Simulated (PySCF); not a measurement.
**Spinor energies of Rn⁷⁶⁺ (radon, charge +76)**

Start: [Ne]. Calculated with PySCF 2.14 in an uncontracted even-tempered set (16 s from 67 bohr⁻², ratio 2.4; 13 p from 87 bohr⁻², ratio 2.4; 5 d from 300 bohr⁻², ratio 2.6; 4 f from 450 bohr⁻², ratio 2.6): generalised Hartree-Fock with the X2C-1e Hamiltonian and a Gaussian nucleus; one run each with spin-orbit coupling (SO) switched off, then screened by Boettger's factors.

```json
{"spinor shell": "1s1/2", "electrons": "2", "ε, spin-free (eV)": "-106540.9", "ε, screened SO (eV)": "-106502.7", "weight of nominal j (screened SO)": "1.000", "rms radius, screened SO (bohr)": "0.0169"}
{"spinor shell": "2s1/2", "electrons": "2", "ε, spin-free (eV)": "-25260.7", "ε, screened SO (eV)": "-25251.2", "weight of nominal j (screened SO)": "1.000", "rms radius, screened SO (bohr)": "0.0672"}
{"spinor shell": "2p1/2", "electrons": "2", "ε, spin-free (eV)": "-22567.3", "ε, screened SO (eV)": "-24643.1", "weight of nominal j (screened SO)": "1.000", "rms radius, screened SO (bohr)": "0.0565"}
{"spinor shell": "2p3/2", "electrons": "4", "ε, spin-free (eV)": "-22567.3", "ε, screened SO (eV)": "-21799.2", "weight of nominal j (screened SO)": "1.000", "rms radius, screened SO (bohr)": "0.0648"}
```

```
   quantity     spin-free   screened SO
E (hartree)  -15487.47933  -15528.64996
        M_J             0             0
       ⟨J²⟩         0.000         0.000
       ⟨L²⟩         0.000         0.069
       ⟨S²⟩         0.000         0.069
```

Breit and QED terms are absent; they matter most for the inner s and p1/2 levels.

Densities and radii are taken from the X2C orbitals without a picture-change correction, which distorts them close to the nucleus.

Without spin-orbit coupling the j labels of p, d and f shells carry no meaning; the spin-free column gives the mean over the occupied spinors of each nl shell.
